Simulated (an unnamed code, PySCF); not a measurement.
Torsion C1–O2–Ge3–N4 in CH5GeNO (SMILES C[O][Ge][NH2]); at each angle all else is relaxed with GFN2-xTB, and the levels are single points there.
Geometry at 180° (charge 0, multiplicity 1):
```xyz
9

C     -1.71086    -0.07350     0.28714
O     -0.36775     0.19999     0.00275
Ge     1.11348     0.01286     1.03115
N      2.17246     0.62969    -0.29473
H     -2.29726     0.84328     0.17444
H     -1.85957    -0.45799     1.30102
H     -2.08641    -0.81562    -0.42371
H      3.17274     0.74363    -0.26150
H      1.81018     0.91143    -1.19337
```

On the grid 0° to 330°, 300° is the highest and 180° the lowest point at MP2/CBS(cc-pVTZ, cc-pVQZ) + ΔCCSD(T)/cc-pVTZ.

Frozen-core correlation. Filled d and f shells under p-block atoms count as core. Rows in STO-3G carry no dispersion term and start afresh at each structure; the Pople sets are all-electron and without relativity.

Programs: the unnamed code with Gaussian orbitals; PySCF for M06-2X, STO-3G rows, the dispersion terms. Each number belongs to the level named beside it.

| level | energy at 300° less that at 180° (meV) |
|---|---|
| HF/STO-3G | 591.7 |
| BLYP-D3(BJ)/def2-TZVPP | 279.0 |
| r2SCAN/def2-TZVPP | 305.7 |
| B3LYP-D3(BJ)/def2-TZVPP | 271.8 |
| PBE0/def2-TZVPP | 283.0 |
| PBE0-D3(BJ)/def2-TZVPP | 282.9 |
| M06-2X/def2-TZVPP | [?] |
| MP2/cc-pVQZ | 286.2 |
| CCSD/cc-pVDZ | [?] |

Task: Fill in the missing entries.

Result: 
- M06-2X/def2-TZVPP, energy at 300° less that at 180° (meV): 265.4
- CCSD/cc-pVDZ, energy at 300° less that at 180° (meV): 320.0
